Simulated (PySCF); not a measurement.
## From PBE to CCSD(T): MNa along the sixth-period p block

PBE and CCSD(T) in PySCF with def2-SVPD on every atom (core potentials on Tl, Pb, Bi, At), for the lowest determinant that a PBE0 search found; no spin–orbit coupling.

| molecule | state (unpaired electrons) | PBE Re (Å) | PBE ωe (cm⁻¹) | PBE De (eV) | CCSD(T) Re (Å) | CCSD(T) ωe (cm⁻¹) | CCSD(T) De (eV) |
| --- | --- | --- | --- | --- | --- | --- | --- |
| NaTl | singlet (closed shell) | 3.282 | 130 | 0.87 | 3.327 | 129 | 0.73 |
| NaPb | quartet (σ ↑, π ↑↑) | 2.999 | 158 | 1.08 | ? | ? | ? |
| NaBi | triplet (π ↑↑) | 3.007 | 182 | 1.24 | 3.061 | 177 | 0.87 |
| NaAt | singlet (closed shell) | 2.828 | 226 | 3.01 | 2.868 | 223 | 2.98 |

Task: Estimate the CCSD(T) values of NaPb by adding the mean shift from PBE to CCSD(T) of the other rows, and compare with the calculation.

Result: The mean shifts are +4.6 pm, -3 cm⁻¹ and -0.18 eV, which give 3.045 Å, 155 cm⁻¹ and 0.90 eV. CCSD(T)/def2-SVPD gives Re = 3.010 Å, ωe = 168 cm⁻¹, De = 1.09 eV.

Task: What are the mean differences of PBE from CCSD(T) over the whole series?

Result: Re -3.7 pm, ωe -0 cm⁻¹, De +0.13 eV.

In a basis of this size CCSD(T) is itself not converged; it tends to give bonds that are too long and too weak.

Correlated steps freeze 5 core orbitals. Closed-shell solutions of metal pairs were not tested for spin polarisation, which can lower them a little. UHF and ROHF references stand side by side, which adds small steps between rows. Correlated levels converge slowly with the basis: in double zeta they bind strong bonds too weakly, by up to about 1 eV, and carry superposition errors of some tenths. Spin–orbit coupling is left out, which matters for elements this heavy, above all for dissociation energies. Where the molecule has an RHF reference, its open-shell atoms are computed with UHF. States were picked by a PBE0 search and need not be the measured ground states.
